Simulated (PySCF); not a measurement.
Molecule: `C[SiH]([SiH3])[SiH3]`, CH$_{10}$Si$_{3}$.

Bonds (- single, = double, # triple, : aromatic): C1-Si2 1.891 Å, Si2-Si3 2.346 Å, Si2-Si4 2.347 Å. C1 carries H5, H6, H7; Si2 carries H8; Si3 carries H9, H10, H11; Si4 carries H12, H13, H14.

Spin–spin couplings on one PBE0-D3(BJ)/def2-SVP geometry, PySCF, gas phase, non-relativistic, equivalent pairs averaged (spin–dipole term only in couplings to heteroatoms); isotopes ²⁹Si, ¹H, ¹³C; functional B3LYP.

Q: How do the couplings (Hz) change with the basis set? Times are CPU seconds on shared hosts with different chips, so compare them loosely. Far from the basis limit: 6-31G*, pcJ-0, def2-TZVP, cc-pVTZ.

A: 
```
basis set  functions  ¹J(Si3,H9)  ¹J(Si2,H8)  ¹J(C1,H5)  ¹J(Si2,Si3)  ¹J(C1,Si2)  ²J(H5,H6)  ²J(Si2,H5)  core-s
   6-31G*         88      -176.1      -166.2      140.4         62.0       -45.9      -15.8         5.4      15
    pcJ-0         94      -205.7      -201.0      115.3         55.7       -31.8      -14.4         5.4      12
def2-TZVP        202      -160.3      -152.3      125.8         56.7       -36.4      -12.5         5.4      38
    pcJ-1        220      -206.4      -197.7      134.0         66.3       -42.2      -14.7         5.5      82
  cc-pVTZ        272      -149.4      -140.2      118.6         54.6       -31.5      -11.9         5.1      72
```

The Fermi-contact term samples the wavefunction at the nucleus, which is why sets with added tight s functions (names with J) are made for couplings.

Hardware for the timed runs behind this: one thread of Arm Neoverse N1 or Arm Neoverse V1. The machines were shared with other jobs.
